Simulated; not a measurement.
As XIX, 15 electrons, occupied as [He] 2s2 2p5.5 3s2 3p3 3d0.5 (fractional occupations, a model configuration). Calculated with a radial shooting solver on a logarithmic mesh with Libxc functionals: Dirac Kohn-Sham, PBE, spin-unpolarised, spherical densities, finite nucleus; open shells are shared between the two j in proportion to 2j + 1; Fermi nuclear charge, rms radius 4.0968 fm.

Normalised radial functions P(r) = r R(r) (large component), r in bohr:

| r | 3s1/2 | 4s1/2 |
|---|---|---|
| 0.001717 | 0.0996 | 0.0586 |
| 0.002481 | 0.1387 | 0.0816 |
| 0.003556 | 0.1895 | 0.1115 |
| 0.005097 | 0.2547 | 0.1498 |
| 0.007364 | 0.3357 | 0.1975 |
| 0.01056 | 0.4234 | 0.2490 |
| 0.01525 | 0.5051 | 0.2967 |
| 0.02186 | 0.5441 | 0.3190 |
| 0.03158 | 0.4864 | 0.2836 |
| 0.04527 | 0.2699 | 0.1536 |
| 0.06489 | -0.1347 | -0.0872 |
| 0.09375 | -0.6438 | -0.3844 |
| 0.1344 | -0.9276 | -0.5294 |
| 0.1942 | -0.5699 | -0.2625 |
| 0.2783 | 0.4709 | 0.3870 |
| 0.4021 | 1.4740 | 0.7690 |
| 0.5763 | 1.4480 | 0.0873 |
| 0.826 | 0.6601 | -1.0321 |
| 1.193 | 0.1166 | -1.0496 |
| 1.711 | 0.0062 | -0.3250 |
| 2.472 | 0.0001 | -0.0251 |

3s1/2: eigenvalue -762.92 eV, 2 radial nodes at r = 0.0585, 0.241 bohr, <r> = 0.511 bohr, 90 % of the charge inside 0.743 bohr. 4s1/2 (empty): eigenvalue -377.18 eV, 3 radial nodes at r = 0.0579, 0.228, 0.592 bohr, <r> = 0.996 bohr, 90 % of the charge inside 1.40 bohr.

Time and hardware: the run behind this took 0.11 s of wall time on one thread of Arm Neoverse N1. The host was shared, so the time is rough.
